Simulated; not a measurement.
# Nudged elastic band run: AlBH$_{5}$NO

The input (input.yaml):

```yaml
crystal:
  periodic: [false, false, false]
  atoms:
    - { symbol: B, position_ang: [-1.003209, 0.852572, -1.395002] }
    - { symbol: Al, position_ang: [-0.141886, 0.144814, 0.27747] }
    - { symbol: "N", position_ang: [1.133193, -1.039427, 0.237225] }
    - { symbol: O, position_ang: [-0.605541, 0.65829, 1.843603] }
    - { symbol: H, position_ang: [-0.691548, 0.492698, -2.470533] }
    - { symbol: H, position_ang: [-1.859004, 1.658462, -1.386626] }
    - { symbol: H, position_ang: [1.635624, -1.44914, 1.045982] }
    - { symbol: H, position_ang: [1.532916, -1.447631, -0.62662] }
    - { symbol: H, position_ang: [-0.000555, 0.129363, 2.47451] }
basis:
  gaussian: { orbitals: STO-3G }
hamiltonian:
  xc: r2scan
  dispersion: d4
neb:
  order_check: false
  images: 9
  f_tol: 0.05
  max_iterations: 42
  final_atoms:
    - { symbol: B, position_ang: [-1.00175329, 0.85331436, -1.39468812] }
    - { symbol: Al, position_ang: [-0.13945014, 0.14835723, 0.27818715] }
    - { symbol: "N", position_ang: [1.1336371, -1.03755234, 0.23646029] }
    - { symbol: O, position_ang: [-0.60110707, 0.66313942, 1.84480368] }
    - { symbol: H, position_ang: [-0.66319372, 0.52013481, -2.47118247] }
    - { symbol: H, position_ang: [-1.88504027, 1.62967008, -1.38587145] }
    - { symbol: H, position_ang: [1.52566686, -1.45245441, -0.62781413] }
    - { symbol: H, position_ang: [1.6235457, -1.46264357, 1.04485362] }
    - { symbol: H, position_ang: [0.00768483, 0.13803541, 2.47526043] }
  initial_path:
    images:
      - { positions_ang: [[-1.003209, 0.852572, -1.395002], [-0.141886, 0.144814, 0.27747], [1.133193, -1.039427, 0.237225], [-0.605541, 0.65829, 1.843603], [-0.691548, 0.492698, -2.470533], [-1.859004, 1.658462, -1.386626], [1.635624, -1.44914, 1.045982], [1.532916, -1.447631, -0.62662], [-0.000555, 0.129363, 2.47451]] }
      - { positions_ang: [[-0.95941252, 0.81638515, -1.35175485], [-0.09715746, 0.10233573, 0.33165752], [1.18395062, -1.09093269, 0.29216944], [-0.57237237, 0.62373034, 1.87811105], [-0.64967691, 0.45073489, -2.42550388], [-1.81010358, 1.62751798, -1.34440983], [1.45725955, -1.28437382, 0.6262786], [1.58623972, -1.50166706, -0.56321633], [-0.13873704, 0.25627048, 2.55667728]] }
      - { positions_ang: [[-0.91561604, 0.7801983, -1.30850769], [-0.05242892, 0.05985746, 0.38584504], [1.23470823, -1.14243838, 0.34711388], [-0.53920374, 0.58917068, 1.9126191], [-0.60780582, 0.40877179, -2.38047476], [-1.76120317, 1.59657396, -1.30219367], [1.27889509, -1.11960764, 0.2065752], [1.63956344, -1.55570312, -0.49981265], [-0.27691907, 0.38317795, 2.63884456]] }
      - { positions_ang: [[-0.87181956, 0.74401145, -1.26526054], [-0.00770039, 0.01737919, 0.44003255], [1.28546585, -1.19394407, 0.40205832], [-0.50603512, 0.55461102, 1.94712716], [-0.56593472, 0.36680868, -2.33544565], [-1.71230275, 1.56562994, -1.2599775], [1.10053064, -0.95484146, -0.21312821], [1.69288716, -1.60973919, -0.43640898], [-0.41510111, 0.51008543, 2.72101185]] }
      - { positions_ang: [[-0.82802308, 0.7078246, -1.22201338], [0.03702815, -0.02509908, 0.49422007], [1.33622347, -1.24544976, 0.45700276], [-0.47286649, 0.52005137, 1.98163521], [-0.52406363, 0.32484558, -2.29041653], [-1.66340234, 1.53468592, -1.21776133], [0.92216618, -0.79007528, -0.63283161], [1.74621088, -1.66377525, -0.37300531], [-0.55328315, 0.63699291, 2.80317913]] }
      - { positions_ang: [[-0.7842266, 0.67163775, -1.17876623], [0.08175669, -0.06757735, 0.54840759], [1.38698108, -1.29695545, 0.5119472], [-0.43969786, 0.48549171, 2.01614326], [-0.48219254, 0.28288247, -2.24538741], [-1.61450192, 1.5037419, -1.17554517], [0.74380173, -0.6253091, -1.05253501], [1.7995346, -1.71781131, -0.30960164], [-0.69146518, 0.76390039, 2.88534641]] }
      - { positions_ang: [[-0.82773194, 0.70797307, -1.22195061], [0.03751532, -0.02439044, 0.4943635], [1.33631229, -1.24507483, 0.45684981], [-0.4719797, 0.52102125, 1.98187534], [-0.51839277, 0.33033294, -2.29054642], [-1.66860959, 1.52892753, -1.21761043], [0.90017476, -0.79073816, -0.96759083], [1.76433682, -1.66677776, -0.03871059], [-0.55163518, 0.63872739, 2.80332921]] }
      - { positions_ang: [[-0.87123728, 0.7443084, -1.26513498], [-0.00672604, 0.01879648, 0.44031941], [1.28564349, -1.1931942, 0.40175243], [-0.50426154, 0.55655079, 1.94760743], [-0.55459301, 0.37778341, -2.33570543], [-1.72271726, 1.55411317, -1.25967568], [1.05654778, -0.95616723, -0.88264666], [1.72913904, -1.61574421, 0.23218047], [-0.41180518, 0.5135544, 2.72131202]] }
      - { positions_ang: [[-0.91474262, 0.78064372, -1.30831936], [-0.05096741, 0.0619834, 0.38627532], [1.23497469, -1.14131358, 0.34665505], [-0.53654338, 0.59208034, 1.91333951], [-0.59079325, 0.42523388, -2.38086445], [-1.77682493, 1.57929881, -1.30174094], [1.21292081, -1.12159629, -0.79770248], [1.69394126, -1.56471067, 0.50307152], [-0.27197518, 0.3883814, 2.63929482]] }
      - { positions_ang: [[-0.95824795, 0.81697904, -1.35150374], [-0.09520877, 0.10517031, 0.33223124], [1.1843059, -1.08943296, 0.29155767], [-0.56882523, 0.62760988, 1.87907159], [-0.62699348, 0.47268434, -2.42602346], [-1.8309326, 1.60448444, -1.3438062], [1.36929384, -1.28702535, -0.7127583], [1.65874348, -1.51367712, 0.77396257], [-0.13214517, 0.26320841, 2.55727763]] }
      - { positions_ang: [[-1.00175329, 0.85331436, -1.39468812], [-0.13945014, 0.14835723, 0.27818715], [1.1336371, -1.03755234, 0.23646029], [-0.60110707, 0.66313942, 1.84480368], [-0.66319372, 0.52013481, -2.47118247], [-1.88504027, 1.62967008, -1.38587145], [1.52566686, -1.45245441, -0.62781413], [1.6235457, -1.46264357, 1.04485362], [0.00768483, 0.13803541, 2.47526043]] }
```

Command:

```bash
$ dft run input.yaml --threads 1 --pin off --max-ram 2048MiB --backend cpu --events-out ev --progress --plain --runs-dir out
```

Output, in part (warnings, iteration lines, the closing report on the highest movable image, with atoms numbered from 0):

```
NEB end point (image 0): max|allowed force component| = 4.698e-3 eV/Å (the criterion of neb.relax_end_points is 1.000e-2)
NEB end point (image 10): max|allowed force component| = 1.309e-2 eV/Å (the criterion of neb.relax_end_points is 1.000e-2)
NEB iter   1: max|band force component| = 3.107e3 eV/Å  barrier→ = 364.3090 eV  barrier← = 364.3090 eV  Δτ_max = 0.2000 Å  (254 SCF iters)
NEB iter   2: max|band force component| = 1.574e3 eV/Å  barrier→ = 258.7771 eV  barrier← = 258.7771 eV  Δτ_max = 0.2000 Å  (252 SCF iters)
NEB iter   3: max|band force component| = 5.854e2 eV/Å  barrier→ = 167.9731 eV  barrier← = 167.9730 eV  Δτ_max = 0.2000 Å  (252 SCF iters)
NEB iter   4: max|band force component| = 4.583e2 eV/Å  barrier→ = 126.6667 eV  barrier← = 126.6666 eV  Δτ_max = 0.1912 Å  (256 SCF iters)
NEB iter   5: max|band force component| = 4.227e2 eV/Å  barrier→ = 88.2997 eV  barrier← = 88.2996 eV  Δτ_max = 0.2000 Å  (248 SCF iters)
NEB iter   6: max|band force component| = 2.945e2 eV/Å  barrier→ = 60.4619 eV  barrier← = 60.4618 eV  Δτ_max = 0.1038 Å  (241 SCF iters)
NEB iter   7: max|band force component| = 1.794e2 eV/Å  barrier→ = 34.8178 eV  barrier← = 34.8178 eV  Δτ_max = 0.1042 Å  (225 SCF iters)
NEB iter   8: max|band force component| = 1.410e2 eV/Å  barrier→ = 29.2569 eV  barrier← = 29.2568 eV  Δτ_max = 0.1018 Å  (234 SCF iters)
NEB iter   9: max|band force component| = 7.991e1 eV/Å  barrier→ = 18.3732 eV  barrier← = 18.3731 eV  Δτ_max = 0.2000 Å  (223 SCF iters)
NEB iter  10: max|band force component| = 6.245e1 eV/Å  barrier→ = 12.4155 eV  barrier← = 12.4155 eV  Δτ_max = 0.1990 Å  (239 SCF iters)
NEB iter  11: max|band force component| = 3.801e1 eV/Å  barrier→ = 9.0017 eV  barrier← = 9.0017 eV  Δτ_max = 0.1981 Å  (234 SCF iters)
NEB iter  12: max|band force component| = 2.901e1 eV/Å  barrier→ = 5.7475 eV  barrier← = 5.7474 eV  Δτ_max = 0.1971 Å  (235 SCF iters)
NEB iter  13: max|band force component| = 2.035e1 eV/Å  barrier→ = 2.6057 eV  barrier← = 2.6057 eV  Δτ_max = 0.2000 Å  (244 SCF iters)
NEB iter  14: max|band force component| = 1.191e1 eV/Å  barrier→ = 2.0314 eV  barrier← = 2.0314 eV  Δτ_max = 0.2000 Å  (235 SCF iters)
NEB iter  15: max|band force component| = 3.957e0 eV/Å  barrier→ = 0.8435 eV  barrier← = 0.8434 eV  Δτ_max = 0.1962 Å  (239 SCF iters)
NEB iter  16: max|band force component| = 3.239e0 eV/Å  barrier→ = 0.4114 eV  barrier← = 0.4114 eV  Δτ_max = 0.1954 Å  (230 SCF iters)
NEB iter  17: max|band force component| = 1.456e0 eV/Å  barrier→ = 0.3986 eV  barrier← = 0.3985 eV  Δτ_max = 0.1987 Å  (229 SCF iters)
NEB iter  18: max|band force component| = 9.333e-1 eV/Å  barrier→ = 0.4073 eV  barrier← = 0.4072 eV  Δτ_max = 0.1962 Å  (222 SCF iters)
NEB iter  19: max|band force component| = 6.453e-1 eV/Å  barrier→ = 0.4052 eV  barrier← = 0.4052 eV  Δτ_max = 0.1940 Å  (229 SCF iters)
NEB iter  20: max|band force component| = 6.922e-1 eV/Å  barrier→ = 0.4010 eV  barrier← = 0.4010 eV  Δτ_max = 0.0999 Å  (230 SCF iters)
NEB iter  21: max|band force component| = 3.697e-1 eV/Å  barrier→ = 0.4071 eV  barrier← = 0.4071 eV  CI = image 5  Δτ_max = 0.0704 Å  (224 SCF iters)
NEB iter  22: max|band force component| = 1.296e-1 eV/Å  barrier→ = 0.4070 eV  barrier← = 0.4069 eV  CI = image 5  Δτ_max = 0.0353 Å  (225 SCF iters)
NEB iter  23: max|band force component| = 8.040e-2 eV/Å  barrier→ = 0.4064 eV  barrier← = 0.4064 eV  CI = image 5  Δτ_max = 0.0211 Å  (209 SCF iters)
NEB iter  24: max|band force component| = 4.433e-2 eV/Å  barrier→ = 0.4062 eV  barrier← = 0.4062 eV  CI = image 5  Δτ_max = 0.0000 Å  (423 SCF iters)
Total energy: -10752.53537090 eV, -395.1483865505 hartree
Atom 0 at    -1.102442     0.740996    -1.309380 Å, force     0.004966     0.012485     0.004913 eV/Å
Atom 1 at    -0.083349     0.093339     0.319358 Å, force     0.005204    -0.000489     0.000044 eV/Å
Atom 2 at     1.363451    -1.005322     0.479534 Å, force     0.012309    -0.017432    -0.044553 eV/Å
Atom 3 at    -0.609912     0.632674     1.842144 Å, force     0.000200    -0.013221    -0.000585 eV/Å
Atom 4 at    -0.840125     0.409241    -2.407074 Å, force    -0.003182    -0.004887     0.000859 eV/Å
Atom 5 at    -2.008279     1.487105    -1.232989 Å, force    -0.001071    -0.001350    -0.001641 eV/Å
Atom 6 at     2.116443    -0.635645    -0.167949 Å, force    -0.023104    -0.008921     0.019360 eV/Å
Atom 7 at     1.131622    -1.909392    -0.022570 Å, force     0.007875     0.025899     0.025185 eV/Å
Atom 8 at     0.032582     0.187005     2.498934 Å, force    -0.003197     0.007917    -0.003584 eV/Å
Dipole moment:     0.085726    -0.092951    -0.175594 e Å
```

The forces met the threshold. A vibrational analysis at the climbing image gives 2 clearly imaginary modes (296i, 153i cm⁻¹): a point of higher order, so a lower path passes nearby. Limits of this set-up: minimal basis.

Final band:

| image | path coordinate (Å) | energy (eV) |
| --- | --- | --- |
| 0 | 0.00 | 0.00 |
| 1 | 0.40 | 0.04 |
| 2 | 0.79 | 0.15 |
| 3 | 1.19 | 0.28 |
| 4 | 1.58 | 0.37 |
| 5 | 1.98 | 0.41 |
| 6 | 2.36 | 0.37 |
| 7 | 2.74 | 0.28 |
| 8 | 3.12 | 0.15 |
| 9 | 3.50 | 0.04 |
| 10 | 3.88 | 0.00 |

Run time: 9.5 min on 1 thread of Intel(R) Xeon(R) Platinum 8175M CPU @ 2.50GHz (Skylake/Cascade Lake), on a shared host, peak memory 0.13 GiB.
